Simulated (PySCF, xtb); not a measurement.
C3H9FSi, SMILES CC[Si@@H](F)C.

GFN2-xTB in xtb at its own geometry gives an orbital gap of 6.31 eV and a dipole moment of 2.08 D.

Geometry: PBE0-D3(BJ)/def2-SVP. The structure was generated by enumeration; whether it is a known compound was not checked. Other conformers were not sampled.

Problem. What does PBE/def2-TZVP (PySCF) give? (Estimate from the structure and the level; the computed values follow.)

Solution. gap 6.91 eV (levels -7.01 and -0.10 eV), dipole 1.89 D.
